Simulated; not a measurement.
Values are calculated unless marked as measured or tabulated.
All-electron atom: the nickel ion Ni4+ in [Ar] 3d6.

Code: a radial shooting solver on a logarithmic mesh with Libxc functionals. Model: non-relativistic Kohn-Sham, revTPSS, spin-polarised, spherical densities, point nucleus; open shells are filled with parallel spins first; meta-GGA in the generalised Kohn-Sham scheme.

Energy parts (hartree):
total: -1503.57024
kinetic: 1502.54596
electron-nucleus: -3533.33089
Hartree: 588.13426
exchange-correlation: -60.91957

Orbitals (lengths in bohr, moments of r in powers of bohr; r(max) is where P^2 peaks):
[
 {"orbital": "1s up", "occ.": "1", "eigenvalue (hartree)": "-301.4420", "r(max)": "0.03613", "<1/r>": "27.53", "<r^4>": "0.00004128", "<r>": "0.05479"},
 {"orbital": "1s down", "occ.": "1", "eigenvalue (hartree)": "-301.4416", "r(max)": "0.03613", "<1/r>": "27.53", "<r^4>": "0.00004128", "<r>": "0.05479"},
 {"orbital": "2s up", "occ.": "1", "eigenvalue (hartree)": "-37.91408", "r(max)": "0.2073", "<1/r>": "5.950", "<r^4>": "0.009146", "<r>": "0.2481"},
 {"orbital": "2s down", "occ.": "1", "eigenvalue (hartree)": "-37.83152", "r(max)": "0.2071", "<1/r>": "5.962", "<r^4>": "0.009071", "<r>": "0.2477"},
 {"orbital": "2p up", "occ.": "3", "eigenvalue (hartree)": "-33.31121", "r(max)": "0.1663", "<1/r>": "5.900", "<r^4>": "0.006719", "<r>": "0.2169"},
 {"orbital": "2p down", "occ.": "3", "eigenvalue (hartree)": "-33.24107", "r(max)": "0.1661", "<1/r>": "5.909", "<r^4>": "0.006651", "<r>": "0.2165"},
 {"orbital": "3s up", "occ.": "1", "eigenvalue (hartree)": "-6.37003", "r(max)": "0.6431", "<1/r>": "1.918", "<r^4>": "0.6156", "<r>": "0.7359"},
 {"orbital": "3s down", "occ.": "1", "eigenvalue (hartree)": "-6.17183", "r(max)": "0.6437", "<1/r>": "1.906", "<r^4>": "0.6293", "<r>": "0.7392"},
 {"orbital": "3p up", "occ.": "3", "eigenvalue (hartree)": "-4.95406", "r(max)": "0.6443", "<1/r>": "1.803", "<r^4>": "0.7698", "<r>": "0.7594"},
 {"orbital": "3p down", "occ.": "3", "eigenvalue (hartree)": "-4.75284", "r(max)": "0.6454", "<1/r>": "1.788", "<r^4>": "0.7997", "<r>": "0.7649"},
 {"orbital": "3d up", "occ.": "5", "eigenvalue (hartree)": "-2.60108", "r(max)": "0.6035", "<1/r>": "1.538", "<r^4>": "1.532", "<r>": "0.8283"},
 {"orbital": "3d down", "occ.": "1", "eigenvalue (hartree)": "-2.39870", "r(max)": "0.6092", "<1/r>": "1.508", "<r^4>": "1.778", "<r>": "0.8513"},
 {"orbital": "4s up", "occ.": "0", "eigenvalue (hartree)": "-1.69373", "r(max)": "1.784", "<1/r>": "0.6738", "<r^4>": "28.20", "<r>": "1.974"},
 {"orbital": "4s down", "occ.": "0", "eigenvalue (hartree)": "-1.63525", "r(max)": "1.823", "<1/r>": "0.6551", "<r^4>": "30.44", "<r>": "2.015"},
 {"orbital": "4p up", "occ.": "0", "eigenvalue (hartree)": "-1.36376", "r(max)": "1.990", "<1/r>": "0.5977", "<r^4>": "44.69", "<r>": "2.206"},
 {"orbital": "4p down", "occ.": "0", "eigenvalue (hartree)": "-1.31597", "r(max)": "2.029", "<1/r>": "0.5816", "<r^4>": "48.56", "<r>": "2.253"}
]

The highest occupied level is 3d down at -65.272 eV. Spin moment in Bohr magnetons: 4. The spin density at the nucleus is -1.180 e/bohr^3 (1s -0.077, 2s -2.573, 3s 1.470), a Fermi contact field of -61.9 T. The density falls to 0.001 e/bohr^3 at r = 2.44 bohr. The electron density at the nucleus is 1.496e+04 e/bohr^3.

Run on one thread of a shared host, so times are rough (Intel(R) Xeon(R) Platinum 8375C CPU @ 2.90GHz): 0.15 s of CPU time, 0.15 s wall, 12 iterations on 2476 mesh points.
